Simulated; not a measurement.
`O=C[SeH]` + `CO[SiH2]C` → `CO[SiH](C)[SeH]` + `C=O`  (formal exchange of groups at the Se–C bond)

Isolated molecules relaxed with PBE0-D4/def2-TZVP; ΔE leaves out vibrations. CCSD(T)/CBS adds triple-zeta CCSD(T) − MP2 to the extrapolated MP2 energy (def2 sets, frozen cores). This one scheme is used for every species. For Se outer-core shells are correlated without core-valence functions, which leaves a few kJ/mol of doubt a bond. Scalar relativity is left out up to krypton. One conformer a species, not always the lowest.

```json
{"level": "HF/def2-TZVPP", "ΔE (kJ/mol)": "-83.8"}
{"level": "MP2/def2-TZVPP", "ΔE (kJ/mol)": "-79.2"}
```

(1) What does CCSD(T)/CBS give? (Estimate.)

Largest T1 diagnostic among the species: 0.015.

Results:

(1) The program gave: -81.9 kJ/mol. The listed levels differ from it by -1.9, 2.7 kJ/mol.

In def2-TZVPP, CCSD(T) changes the Hartree–Fock value by +7.1 kJ/mol (the triples alone add +3.2 kJ/mol) and MP2 changes it by +4.6 kJ/mol. From PBE to PBE0 (25 % exact exchange), in def2-TZVPP and without D4, ΔE moves by −13.0 kJ/mol. The D4 term adds −6.9 kJ/mol with B3LYP and −4.0 kJ/mol with PBE0; it sums over pairs of atoms, weighted by their polarisabilities, and B3LYP, whose exchange is more repulsive, gets the larger term.

B3LYP here is the variant with VWN-RPA as its local correlation; programs differ in this.

CCSD(T)/CBS has its own doubt, a few kJ/mol and more with outer-core shells, so smaller differences from it don't rank the levels.

Wall times of runs on species here (4 to 13 atoms): PBE0-D4/def2-TZVPP single point (4 runs), 0.35 to 3.4 s each on 2 to 4 threads, plus one NVIDIA H100 GPU for one of the runs; PBE0-D4/def2-TZVP vibrational analysis (3 runs), 4 s to 1.8 min each on 2 to 4 threads. They ran on various AMD EPYC and Arm Neoverse processors (where recorded). Some hosts and some GPUs were shared, so the times are rough. The program was a development build.
